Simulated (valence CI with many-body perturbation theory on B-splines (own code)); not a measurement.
**Hyperfine factors and g values of Fm XX**

Calculated by relativistic CI+MBPT: three valence electrons over a frozen Dirac-Fock core [Xe] 4f14 5d10, a basis of 7 s, 7 p, 7 d, 7 f, 4 g, 2 h functions for each j, with the one-electron correlation potential Σ1, the two-electron term Σ2, the three-electron term Σ3, Breit, model QED; selected CI, second order for the rest, scaled by the run's own slope (own B-spline code, finite nucleus).

No measured levels were compared; by estimate terms of the open shell hold to a few per cent of their energy, and close levels can change places; configurations with another count of f electrons can be misplaced by thousands of cm⁻¹. Excitations out of the core, of the other parity, are not computed and may begin above about 115 eV (a cautious bound); beyond it only levels of the ground parity were kept, without lifetimes.

A/g_I is the dipole constant over the nuclear g factor μ/I (μ in nuclear magnetons, uniformly magnetised nucleus), B/Q the quadrupole constant per barn. Both hold the static response of the core; the bare values leave it out. Large factors of s and p1/2 electrons are usually good to 5 to 10 %; those of open d and f shells near neutrality can be off by tens of per cent, and small factors of p3/2, d and f electrons come from cancelling terms and can be off by a factor of two or in sign, in half-filled shells by more. B is blank for J = 1/2, where it vanishes, and for nearly pure S terms. Energies count from the lowest level.

Levels are named by their leading jj configuration (3d3/2^4 stands for four electrons in 3d with j = 3/2), which in mixed levels can hold well under half, so a name can repeat and another be missing. Letters in brackets count levels of one name in rising energy.

```csv
Level,E (cm⁻¹),g,A/g_I (MHz),A/g_I bare,B/Q (MHz/b),B/Q bare
(5f5/2 6s^2) J=5/2,0,0.855,2010,2250,3960,3020
(5f7/2 6s^2) J=7/2,26238,1.141,1360,1760,4680,3280
(6s^2 6p1/2) J=1/2,87999,0.664,241000,228000,,
(5f5/2^2 6s) J=7/2,155840,0.692,-72400,-68300,3180,2380
(5f5/2^2 6s) J=9/2,162520,0.985,61100,57900,3170,2350
(5f5/2^2 6s) J=3/2,166350,0.470,-132000,-125000,-1160,-825
(5f5/2^2 6s) J=5/2,171520,1.047,106000,101000,-1560,-1130
(5f5/2 5f7/2 6s) J=11/2 [a],181870,1.127,53700,51200,4030,2790
(5f5/2 5f7/2 6s) J=9/2 [a],185660,1.114,23200,22600,1670,1090
(5f5/2 5f7/2 6s) J=7/2 [a],186090,1.186,47500,45500,-550,-518
(5f5/2 5f7/2 6s) J=9/2 [b],193720,1.026,10600,10400,2510,1810
(5f5/2 5f7/2 6s) J=5/2 [a],195760,1.031,-33800,-31300,-986,-795
(5f5/2 5f7/2 6s) J=7/2 [b],196340,0.969,-30600,-28500,256,205
(5f5/2 5f7/2 6s) J=13/2,197120,1.206,53100,50800,5440,3690
(5f5/2^2 6s) J=1/2,198350,2.479,573000,543000,,
(5f5/2 5f7/2 6s) J=3/2 [a],207500,1.376,19400,19300,1510,1010
(5f5/2 5f7/2 6s) J=5/2 [b],207930,1.262,106000,101000,-2090,-1560
(5f5/2 5f7/2 6s) J=11/2 [b],209770,1.010,-43900,-40800,6630,4670
(5f5/2 5f7/2 6s) J=3/2 [b],215120,1.208,56300,53600,-1180,-818
(5f7/2^2 6s) J=9/2,215720,1.193,75600,71700,103,133
(5f7/2^2 6s) J=13/2,222410,1.099,53600,50800,8200,5890
(5f7/2^2 6s) J=7/2,225800,1.083,-66900,-62300,-797,-598
(5f5/2 5f7/2 6s) J=1/2,225950,0.915,-118000,-112000,,
(5f7/2^2 6s) J=11/2,227180,1.005,-48400,-45300,6590,4680
(5f7/2^2 6s) J=5/2,232830,1.210,97300,92400,-1480,-1020
(5f5/2 6s 6p1/2) J=5/2 [a],236560,0.838,-3340,-2790,1450,1000
(5f7/2^2 6s) J=3/2,243990,1.186,-123000,-114000,-2320,-1670
(5f5/2 6s 6p1/2) J=7/2,252540,1.017,120000,114000,-3550,-3940
(5f5/2 6s 6p1/2) J=3/2,259150,0.647,-176000,-165000,-819,-1120
(5f5/2 6s 6p1/2) J=5/2 [b],260570,1.080,84100,79800,6880,5870
(5f7/2 6s 6p1/2) J=7/2 [a],266710,1.247,44100,42200,2150,915
(5f7/2^2 6s) J=1/2,273610,1.943,674000,636000,,
(5f7/2 6s 6p1/2) J=9/2,283680,1.198,102000,96600,-5950,-6600
(5f7/2 6s 6p1/2) J=5/2,288250,1.036,-115000,-108000,-568,-1370
(5f7/2 6s 6p1/2) J=7/2 [b],290510,1.037,-1310,-663,7910,6360
(5f5/2^3) J=9/2,333160,0.784,3270,2690,677,557
(5f5/2^3) J=3/2,350820,0.762,2520,1870,-367,-342
(5f5/2^2 5f7/2) J=11/2 [a],353780,0.974,1830,2020,1280,868
(6s^2 6p3/2) J=3/2,357780,1.333,11600,10100,29800,27300
(6s 6p1/2^2) J=1/2,358870,2.164,688000,649000,,
```

Cost: the calculation behind this took 1.9 min of wall time on one thread of Intel Xeon at 2.3 GHz. The host was shared with other jobs, which can slow a run.
